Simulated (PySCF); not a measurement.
B(H)2(F)(SH2) (BFH₄S), SMILES BF.S (of its parts, which are bonded in the computed structure), neutral, multiplicity 1. The structure is a stationary point at B3LYP-D3(BJ)/def2-TZVP.

TDDFT-LC-ωPBE/def2-SVPD run with PySCF 2.14.0 puts the lowest singlet excitations at 6.68, 7.09, 7.33, 8.14, 8.74, 9.17 eV.

**Question.** What are the lowest excitation roots from ADC(2)/aug-cc-pVDZ (PySCF)? (Estimate from the structure and the level; the computed values follow.)

**Answer.** 6.73, 6.80, 7.40, 7.94, 8.19, 8.40 eV. S1 differs by 0.06 eV (second minus first; roots are paired by order, and the bases may differ).
